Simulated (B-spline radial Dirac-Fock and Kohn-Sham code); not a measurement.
# Md 4p1/2: cross section and angular parameters

System: the Md atom in the configuration [Rn] 5f13 7s2; threshold 1806.6 eV (orbital energy of the model). These are calculated numbers from a radial atomic solver; the model is Dirac-Hartree-Slater photoionisation with a Latter tail; cross sections with all multipoles, angular parameters from the dipole term and its interference with E2.

For linearly polarised light dσ/dΩ = σ/(4π) [1 + β P₂(cos θ) + (δ + γ cos²θ) sin θ cos φ], with θ from the polarisation vector and φ the angle between the beam and the projection of the electron momentum on the plane normal to the polarisation.

| hν (eV) | σ (kb) | β | γ | δ |
| --- | --- | --- | --- | --- |
| 2600 | 12.7 | 0.908 | 0.911 | 0.081 |
| 2810 | 12.2 | 1.064 | 0.958 | 0.050 |
| 3340 | 10.8 | 1.308 | 0.877 | 0.010 |
| 4910 | 7.22 | 1.573 | 0.409 | -0.016 |
| 6000 | ? | ? | ? | ? |
| 6270 | 5.28 | 1.643 | 0.163 | -0.018 |
| 8047.8 | 3.65 | 1.674 | 0.033 | -0.017 |
| 9251.7 | 2.90 | 1.679 | 0.023 | -0.016 |
| 9920 | 2.58 | 1.679 | 0.034 | -0.016 |
| 9950 | 2.56 | 1.679 | 0.035 | -0.016 |
| 10700 | 2.26 | 1.677 | 0.059 | -0.015 |

Problem. Give the values at 6000 eV.

Solution. σ = 5.60 kb, β = 1.634, γ = 0.199, δ = -0.018.
